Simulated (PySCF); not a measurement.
Precursor series Zr OCH3-Br. All species are isolated molecules in the gas phase. One relaxed conformer stands for each flexible species; it need not be the lowest.

Calculation: PBE-D3(BJ)/def2-TZVP // r2SCAN-D4/def2-SVP run with PySCF. 

| species | mean distance from the central atom to its bonded neighbours (Å) | coordination number | charge on the central atom (Mulliken) (e) | HOMO–LUMO gap (eV) |
|---|---|---|---|---|
| 0 of 4 OCH3 replaced by Br ([Zr(OCH3)4]) | (withheld) | 4 | 1.50 | 5.47 |
| 1 of 4 OCH3 replaced by Br ([Zr(OCH3)3(Br)]) | (withheld) | 4 | 1.45 | 5.36 |
| 2 of 4 OCH3 replaced by Br | (withheld) | (withheld) | 1.37 | 4.70 |
| 3 of 4 OCH3 replaced by Br ([Zr(OCH3)(Br)3]) | 2.347 | 4 | 1.27 | 4.38 |

**Question.** Complete the blanks.

**Answer.** 
- 0 of 4 OCH3 replaced by Br ([Zr(OCH3)4]), mean distance from the central atom to its bonded neighbours (Å): 1.939
- 1 of 4 OCH3 replaced by Br ([Zr(OCH3)3(Br)]), mean distance from the central atom to its bonded neighbours (Å): 2.078
- 2 of 4 OCH3 replaced by Br, mean distance from the central atom to its bonded neighbours (Å): 2.214
- 2 of 4 OCH3 replaced by Br, coordination number: 4
